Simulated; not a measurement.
Reactions of `[SiH3][SiH]1CO[SiH2]1`.

Calculated with an electronic-structure code (gas phase, PBE0-D4/def2-TZVP geometries, no zero-point term in ΔE). CCSD(T)/CBS adds triple-zeta CCSD(T) − MP2 to the extrapolated MP2 energy (def2 sets, frozen cores). This one scheme is used for every species. DFT in def2-TZVPP. def2 core potentials past Kr. For Sc, Sn outer-core shells are correlated without core-valence functions, which leaves a few kJ/mol of doubt a bond. Scalar relativity is left out up to krypton. One conformer a species, not always the lowest.

| reaction | ωB97X-V (kcal/mol) | CCSD/CBS(def2) (kcal/mol) | PBE-D4 (kcal/mol) |
| --- | --- | --- | --- |
| `[SiH3][SiH]1CO[SiH2]1` + `[OH][Sn][F]` → `[F][Sn][O][SiH3]` + `C1O[SiH2][SiH2]1` | -24.4 | -25.6 | -17.8 |
| `[SiH3][SiH]1CO[SiH2]1` + `S[SiH2]S` → `[SiH3]S[SiH2]S` + `C1O[SiH2][SiH2]1` | -12.6 | -13.0 | -10.4 |
| `[SiH3][SiH]1CO[SiH2]1` + `[SiH3]OBCl` → `Cl[SiH]1CO[SiH2]1` + `[SiH3]BO[SiH3]` | 8.9 | 8.6 | 10.7 |
| `[SiH3][SiH]1CO[SiH2]1` + `OB1N[SiH2]1` → `[SiH3]OB1N[SiH2]1` + `C1O[SiH2][SiH2]1` | -20.5 | -21.9 | -14.6 |
| `[SiH3][SiH]1CO[SiH2]1` + `CNCF` → `CN([SiH3])CF` + `C1O[SiH2][SiH2]1` | -7.1 | -7.8 | -2.7 |
| `[SiH3][SiH]1CO[SiH2]1` + `C#CC=C` → `C#CC(=C)[SiH3]` + `C1O[SiH2][SiH2]1` | 2.1 | 1.9 | 4.8 |
| `[SiH3][SiH]1CO[SiH2]1` + `[OH][Sc]([F])[Cl]` → `C1O[SiH2][SiH2]1` + `[F][Sc]([Cl])[O][SiH3]` | -23.0 | -25.1 | -17.4 |
| `[SiH3][SiH]1CO[SiH2]1` + `C=N[SiH2]N` → `C=N[SiH2]N[SiH3]` + `C1O[SiH2][SiH2]1` | -10.6 | -11.5 | -5.9 |

Question: Give the CCSD(T)/CBS values in the same order. (An estimate is asked.)

Answer: the program gave: -24.4, -13.1, 9.3, -20.9, -7.4, 2.0, -24.1, -10.9 kcal/mol.

Largest T1 diagnostic: 0.018, for `[OH][Sn][F]`.

Wall-clock times of runs on species here (4 to 13 atoms): PBE0-D4/def2-TZVPP single point (19 runs), 0.7 to 7 s each on 2 to 4 threads; PBE0-D4/def2-TZVP vibrational analysis (12 runs), 15 s to 3.5 min each on 2 to 4 threads, plus one NVIDIA H100 GPU for one of the runs. They ran on various AMD EPYC, Arm Neoverse and Intel Xeon processors (where recorded). Some hosts and some GPUs were shared with other jobs. The program was a development build.
